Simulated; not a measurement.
trans-[Co(NCS)2(acac)2]- (C12H14CoN2O4S2⁻). Total charge -1; singlet. Geometry PBE-D4/def2-SVP, basis def2-TZVP.

Cartesian coordinates in Å:
```
Co -0.002 0.001 0.003
N -0.646 1.395 1.087
C -1.035 2.317 1.734
S -1.570 3.569 2.629
N 0.642 -1.392 -1.081
C 1.043 -2.301 -1.739
S 1.592 -3.537 -2.647
O -1.795 -0.497 -0.421
C -2.477 -1.330 0.258
C -3.881 -1.553 -0.269
C -2.044 -2.021 1.411
C -0.757 -1.873 1.973
C -0.381 -2.666 3.209
O 0.171 -1.117 1.540
H -4.444 -2.295 0.328
H -4.428 -0.588 -0.268
H -3.824 -1.893 -1.323
H -2.745 -2.713 1.895
H -1.208 -3.305 3.569
H -0.078 -1.964 4.013
H 0.502 -3.297 2.981
O 1.790 0.500 0.427
C 2.474 1.329 -0.255
C 3.875 1.559 0.277
C 2.043 2.017 -1.410
C 0.755 1.871 -1.971
C 0.384 2.651 -3.216
O -0.175 1.119 -1.534
H 4.447 2.282 -0.334
H 3.811 1.927 1.322
H 4.416 0.591 0.307
H 2.746 2.705 -1.897
H 1.201 3.312 -3.561
H -0.520 3.258 -3.009
H 0.119 1.940 -4.025
```

```tsv
run	HOMO (eV)	LUMO (eV)
A	-1.84	0.04
B	-2.45	0.76
C	-1.52	-0.14
D	-2.84	1.14
E	-5.08	3.30
F	-2.58	0.86
```

B3LYP takes the VWN-RPA correlation. HSE06 is defined as in plane-wave codes, on full-range PBE exchange. Single mean-field runs in def2-TZVP are fitted with def2-universal-jkfit.

Question: The runs used B3LYP, HSE06, PBE, PBE0, r2SCAN, ωB97X-V. Estimate which is which.

Answer: A r2SCAN (0 % exact exchange); B HSE06 (range-separated); C PBE (0 % exact exchange); D PBE0 (25 % exact exchange); E ωB97X-V (range-separated); F B3LYP (20 % exact exchange). Exact exchange lowers occupied and raises empty levels; among semilocal functionals meta-GGAs tend to open the gap a little, and such runs are hard to tell apart. The gap grows from 1.38 eV (PBE) to 8.38 eV (ωB97X-V). The restricted singlet is unstable towards broken spin symmetry in Hartree–Fock (as tested in another run); at r2SCAN-D4/def2-TZVP, HSE06-D4/def2-TZVP, PBE-D4/def2-TZVP, PBE0-D4/def2-TZVP and others this wasn't settled.

Timing: 6 timed runs behind this (inputs of 35 atoms) needed 4.4 to 11 s of wall time each (median 6.8 s), on one NVIDIA H100 GPU, with 2 threads of AMD EPYC 7R13. Of these: PBE-D4/def2-TZVP single point, 4.4 s; r2SCAN-D4/def2-TZVP single point, 7 s; PBE0-D4/def2-TZVP single point, 9.5 s; wB97X-V/def2-TZVP single point, 11 s. Launch command: `dft run in.yaml --threads 2 --pin off --events-out ev --progress --plain --max-ram 22528MiB --backend cuda --devices 0, --max-vram 18GiB`. Each time covers all that its run computed. The hosts and some GPUs were shared, so the times are rough. The program was a development build.
